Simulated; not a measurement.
CH4AlS, SMILES `[CH3][Al-][SH]` (charge -1, multiplicity 1).

Cartesian coordinates (Å):
```xyz
7

C     -1.1249    -0.1041     0.3930
Al     0.4830     1.1550     0.4890
S      1.9224    -0.3726    -0.5661
H     -2.0267     0.3421     0.8287
H     -0.9218    -1.0421     0.9300
H     -1.3533    -0.3738    -0.6484
H      3.0214     0.3954    -0.5391
```
Charge -1, spin multiplicity 1.

Task: Give the natural occupations of the active orbitals, the CASSCF energy and the corrected energy for frozen-core SC-NEVPT2@CASSCF(2e,2o)/aug-cc-pVTZ // PBE0-D3(BJ)/def2-TZVPD.

Result: 
```
Quantity                   Result
-------------------  ------------
natural occupations    1.90, 0.10
CASSCF energy        -679.7449 Ha
corrected energy     -680.1832 Ha
```
